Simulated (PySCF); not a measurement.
Gas-phase XPS of [Cu(CO)3]+, computed

[Cu(CO)3]+, C3CuO3 (charge +1 and singlet state).
Geometry (PBE0-D3(BJ)/def2-SVP, Å), atoms numbered from 1 in this order:
```
atom  x, y, z in Å
Cu1    0.002   -0.015   -0.009
C2     1.973    0.016   -0.014
O3     3.093    0.032   -0.017
C4    -0.999    1.682   -0.084
O5    -1.560    2.650   -0.128
C6    -0.944   -1.741    0.070
O7    -1.473   -2.726    0.115
```

Computed with delta-SCF UKS SCAN, pcX-2 on the ionised atom (unc-x2c-TZVPall on a metal), pcseg-1 elsewhere, spin-free X2C in PySCF. These are vertical core ionisation energies against the vacuum level, from separate self-consistent calculations with and without the core hole.

Give the core binding energies atom by atom.

| atom(s) | bonded to | level | binding energy (eV) | 2p1/2 (eV) | count |
| --- | --- | --- | --- | --- | --- |
| Cu1 | 3 C | Cu 2p3/2 | 945.56 | 966.22 | 1 |
| O3/O5/O7 | C | O 1s | 546.80 | – | 3 |
| C2/C4/C6 | O and Cu | C 1s | 300.55 | – | 3 |

Which effective nuclear charge Zeff reproduces each element's mean 1s value in the hydrogen-like formula E = 13.606 eV × Zeff²?

C (Z = 6): mean 300.6 eV, Zeff = 4.70, Z − Zeff = 1.30; O (Z = 8): mean 546.8 eV, Zeff = 6.34, Z − Zeff = 1.66. Means run over the listed sites, weighted by atom count.

The first atom of each set that the bonding makes equivalent was ionised and stands for the set. Spin contamination (⟨S²⟩ against 0.75 for a pure doublet) is marked for C 1s of C2/C4/C6 (0.93), which makes this value less certain. The 2p values aren't plain energy differences: one relaxed spin-free 2p hole is combined with a matrix within the shell (ground-state 2p orbital-energy differences and spin–orbit coupling). 2p3/2, the mean of its two sublevels, lies a third of the splitting below the shell's mean and 2p1/2 two thirds above it; the statistical areas are 2:1. 2p1/2 minus 2p3/2 (ligand field included): Cu 20.65 eV. Satellites of the metal's 2p lines aren't described. The species carries charge +1, so core ionisation leaves charge +2. Geometry: PBE0-D3(BJ)/def2-SVP; no solvent, vibrations or thermal averaging. Metal 2p energies of this one-determinant scheme are less reliable than its 1s energies.

The run took 17 s of wall time on one thread of an Arm Neoverse V1, shared host with 64 logical CPUs at a one-minute load of 42, and the process peaked at 0.62 GiB of memory.
